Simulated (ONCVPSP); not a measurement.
**U (Z = 92), ONCV: configuration errors across variants**

U (Z = 92), optimised norm-conserving Vanderbilt (ONCV), made with ONCVPSP 4.0.1 (PBE, scalar-relativistic). Core [Xe] 4f14 5d10, reference 5f3 6s2 6p6 6d1 7s1.5 7p0.5. Waves: 6s+7s: rc 2.45 bohr, ncon 4, nbas 8, qcut 5.7 1/bohr, 2 projectors; 6p+7p: rc 3.25 bohr, ncon 3, nbas 7, qcut 3.8 1/bohr, 2 projectors; 6d: rc 3.15 bohr, ncon 3, nbas 7, qcut 3.6 1/bohr, 1 projector; 5f: rc 1.40 bohr, ncon 4, nbas 9, qcut 8.4 1/bohr, 2 projectors, debl 2.9 Ha. Local part: polynomial inside 1.30 bohr (lpopt 5, dvloc0 2 Ha). Core correction: polynomial model core, fcfact 0.25.

All-electron excitation energies from the reference (eV): (1) 5f3 6s2 6p6 6d1 7s2 7p0 -1.567; (2) 5f3 6s2 6p6 6d1 7s1 7p0 5.140; (3) 5f3 6s2 6p6 6d1 7s0 7p0 17.188; (4) 5f3 6s2 6p6 6d1 7s0 7p2 4.993.

2 further variants failed, have other tests or another functional or relativity, and are left out.

A true bound ghost makes a file unfit for plane-wave use even where its test errors are small: the radial tests pick states by their node count and pass the ghost by.

Errors AE − PS in meV (a dash: test not solved or not reliable):

```tsv
change	(1)	(2)	(3)	(4)	bound ghosts	GHOST(+) flags above zero
base	+0.8	-3.0	-9.3	-3.0	s	p, d
s: nbas 7	+0.8	-3.0	-9.3	-3.0	s	p, d
p: rc 3.4	+0.8	-3.1	-10	-3.2	s	p, d
p: qcut 4.8	+0.8	-2.9	-8.0	-2.6	s	p, d
```

Q: Give the same row for: core correction Teter function fitted to the true core (icmod 2), fcfact 0.25.

A: +0.8, -3.0, -8.5, -2.6; bound ghosts: s; GHOST(+) flags above zero: p, d.

Run times: 5 timed runs behind this needed 8.2 to 8.5 s of wall time each (median 8.4 s), on one thread (processor not recorded).
